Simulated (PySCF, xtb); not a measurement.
B(Cl)3(NH3) (BCl₃H₃N), SMILES ClB(Cl)Cl.N (of its parts, which are bonded in the computed structure), neutral, multiplicity 1.

Harmonic wavenumbers (cm⁻¹) from GFN2-xTB run with xtb at its own minimum, in rising order: 87, 176, 176, 248, 248, 270, 431, 534, 535, 612, 830, 830, 1282, 1442, 1442, 3333, 3344, 3344.

What does PBE0-D3(BJ)/def2-SVP (PySCF 2.14.0) give at its own minimum? (An estimate is asked for; the answer gives what the named calculation found.)

167, 204, 204, 287, 287, 310, 480, 714, 714, 797, 987, 987, 1337, 1593, 1593, 3460, 3592, 3592. Paired by order, the mean absolute difference is 119 cm⁻¹ and the zero-point energies are 27.4 and 30.5 kcal/mol.
